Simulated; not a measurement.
Basis-set extrapolation for C₂H₆F₂Si, SMILES `CC(F)[SiH2]F` (PBE0-D4/def2-TZVP geometry, frozen core, the Gaussian-basis code of the program). Multiplicity 1, RHF reference.

|  | def2-TZVPP | def2-QZVPP |
| --- | --- | --- |
| HF | -567.230022 | -567.252240 |
| MP2 correlation | -0.966721 | -1.047536 |
| CCSD(T) correlation | -1.037945 | not run |

Energies in hartree. Use E(X) = E(∞) + A·exp(−7.88·√X) for Hartree–Fock and E(X) = E(∞) + B·X^(−2.97) for correlation, with X = 3 and 4, and add CCSD(T) minus MP2 of the smaller set to the MP2 limit.

**Question.** What is the CCSD(T) energy at the basis-set limit?

**Answer.** HF limit: -567.252240 + (-0.022218) × 0.13774 = -567.25530. MP2 limit: -1.047536 + (-0.080815) × 0.74074 = -1.10740. Higher-order term: -1.037945 − (-0.966721) = -0.07122. Total: -568.43392 hartree, 435.7 kJ/mol below CCSD(T)/def2-TZVPP.

Wall times of runs on this molecule (11 atoms): PBE0-D4/def2-TZVPP single point, 2.3 s; CCSD(T)/def2-TZVPP single point, 2.2 min. They ran on 4 threads of Arm Neoverse V2. The hosts were shared, so the times are rough. The program was a development build.
